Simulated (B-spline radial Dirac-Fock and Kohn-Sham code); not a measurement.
Model: Dirac-Fock energy differences between relaxed states, corrected for Breit and QED terms. Program: a radial B-spline solver. Free atoms and ions in their tabulated ground configurations, energies from the vacuum level.

Question: Order these levels by binding energy, lowest first.
A. Nd³⁺ 4p1/2
B. Ra⁷⁺ 5s
C. Np⁷⁺ 4f5/2
D. Gd⁷⁺ 4d5/2
E. Mo⁶⁺ 3p3/2
F. Sn²⁺ 3d5/2

Answer: D (260.8 eV), A (297.2 eV), B (347.6 eV), E (495.9 eV), F (512.3 eV), C (520.7 eV).

Question: Order these levels by binding energy, lowest first.
A. Pa³⁺ 5d3/2
B. U³⁺ 6s
C. No 5d3/2
D. Cf⁶⁺ 6p1/2
E. Th 5d3/2
F. Cs 4d3/2

Answer: B (78.87 eV), F (84.21 eV), E (103.0 eV), D (115.6 eV), A (129.3 eV), C (171.0 eV).

Question: Order these levels by binding energy, lowest first.
A. Cf⁴⁺ 4p3/2
B. Cf 4p1/2
C. Rn⁶⁺ 4s
D. Db 4p1/2
E. Pt⁷⁺ 3d3/2
F. Er⁷⁺ 3p3/2

Answer: C (1179.2 eV), A (1353.0 eV), B (1634.2 eV), F (1935.2 eV), D (2140.1 eV), E (2324.2 eV).

Question: Order these levels by binding energy, lowest first.
A. At⁵⁺ 1s
B. Ra⁶⁺ 1s
C. Po⁷⁺ 1s
D. Np⁶⁺ 1s
E. Lr⁷⁺ 1s
F. No⁺ 1s

Answer: C (93199.5 eV), A (95786.0 eV), B (103987.0 eV), D (118750.4 eV), F (149211.4 eV), E (153077.3 eV).

Question: Order these levels by binding energy, lowest first.
A. Au⁺ 3d3/2
B. Pt⁺ 3p1/2
C. Ir²⁺ 3p3/2
D. Tm⁵⁺ 3p3/2
E. Os⁵⁺ 3p1/2
F. Am⁵⁺ 4p1/2

Answer: F (1521.9 eV), D (1966.2 eV), A (2308.4 eV), C (2586.3 eV), E (2874.7 eV), B (3048.2 eV).

Values without a named source are computed, but for edge energies of neutral atoms, which are taken from tables.
